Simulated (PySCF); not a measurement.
`N#CC1=C[S@](=O)CCC1`, C6H7NOS

Geometry (Å), atoms numbered from 1 in this order:
```xyz
16

N     3.5183    0.7787    1.1422
C     2.4483    0.6362    0.7572
C     1.1322    0.4425    0.2650
C     0.2930    1.4768    0.2327
S    -1.4104    1.4356   -0.3858
O    -2.1935    2.1697    0.6048
C    -1.6257   -0.3763   -0.0468
C    -0.5457   -1.1029   -0.8240
C     0.8159   -0.9668   -0.1492
H     0.5862    2.4580    0.5753
H    -2.6241   -0.6370   -0.3945
H    -1.5662   -0.5387    1.0281
H    -0.5013   -0.6835   -1.8326
H    -0.7906   -2.1631   -0.9161
H     1.6048   -1.3256   -0.8160
H     0.8512   -1.5947    0.7483
```

Method used: PySCF 2.14.0, GIAO mPW1PW91/STO-3G magnetisability, rotational g tensor and spin-rotation constants, non-relativistic, gas phase. Geometry: GFN2-xTB.

Question: Give the nuclear spin-rotation constants along the inertial axes (H = +C I·J) beside the isotropic shieldings.

Answer: Rotational constants 2.5774, 1.0000, 0.7623 GHz. A star marks the isotopologue with that one atom substituted, in its own axes.
| atom | isotope | Caa (kHz) | Cbb (kHz) | Ccc (kHz) | mean (kHz) | σ (ppm) |
| --- | --- | --- | --- | --- | --- | --- |
| N1 | 14N | 0.120 | 0.141 | 0.117 | 0.126 | 62.7 |
| H10 | 1H | -0.245 | 0.111 | -0.093 | -0.075 | 25.2 |
| H11 | 1H | -0.028 | -0.080 | -0.087 | -0.065 | 31.1 |
| H12 | 1H | -0.286 | -0.105 | 0.006 | -0.129 | 31.3 |
| H13 | 1H | -0.291 | -0.102 | 0.003 | -0.130 | 31.5 |
| H14 | 1H | -0.291 | 0.006 | -0.075 | -0.120 | 31.2 |
| H15 | 1H | -0.164 | -0.072 | -0.048 | -0.095 | 30.8 |
| H16 | 1H | -0.269 | -0.092 | -0.003 | -0.122 | 30.9 |
| C2 | 13C* | 0.058 | 0.228 | 0.196 | 0.161 | 146.5 |
| C3 | 13C* | 0.645 | 0.250 | 0.043 | 0.312 | 136.0 |
| C4 | 13C* | 0.744 | 0.423 | 0.051 | 0.406 | 88.7 |
| S5 | 33S* | 0.665 | 0.229 | 0.118 | 0.337 | 573.4 |
| O6 | 17O* | -0.317 | -0.177 | -0.080 | -0.191 | 228.9 |
| C7 | 13C* | 0.280 | 0.081 | 0.066 | 0.142 | 197.6 |
| C8 | 13C* | 0.182 | 0.077 | 0.055 | 0.105 | 209.3 |
| C9 | 13C* | 0.219 | 0.081 | 0.054 | 0.118 | 205.6 |

For the geometry as given, no vibrational averaging.

Time and hardware: the PySCF run behind this (16 atoms in its input) took 13 s (wall time) on one thread of Intel Xeon Platinum 8259CL, with a peak memory of 0.58 GiB. The host was shared with other jobs, which can slow a run.
